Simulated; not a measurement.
`BC([SiH3])Cl`, relaxed with RKS PBE0-D4/def2-TZVP from a PBE-D4/def2-SVP geometry. The force threshold is 0.005 eV/Å; the program also tests the step.

The species carries charge 0 and has multiplicity 1.

Start:

```xyz
10

B    -1.432   -0.482    0.243
C    -0.001   -0.307    0.773
Si    0.897    0.636   -0.666
Cl    0.980   -1.805    1.069
H    -1.807   -1.520   -0.262
H    -2.158    0.496    0.248
H     0.104    0.368    1.648
H     2.328    0.799   -0.246
H     0.270    1.986   -0.879
H     0.820   -0.171   -1.928
```

```csv
step,energy (eV),largest force (eV/Å),largest move (Å)
1,-22202.1577,0.492,0.000
2,-22202.1928,0.172,0.029
3,-22202.1959,0.176,0.022
4,-22202.1973,0.043,0.014
5,-22202.1974,0.042,0.030
6,-22202.1976,0.021,0.010
7,-22202.1977,0.014,0.011
8,-22202.1977,0.008,0.005
9,-22202.1977,0.003,0.005
```

End:

```xyz
10

B    -1.435   -0.489    0.244
C    -0.001   -0.297    0.738
Si    0.912    0.639   -0.661
Cl    0.957   -1.776    1.054
H    -1.814   -1.529   -0.200
H    -2.149    0.472    0.235
H     0.089    0.361    1.607
H     2.325    0.787   -0.244
H     0.291    1.975   -0.853
H     0.826   -0.142   -1.919
```

Hardware: 2 threads of an Intel Xeon Platinum 8259CL on a shared host. Wall time 69 s, peak host memory 0.42 GiB.
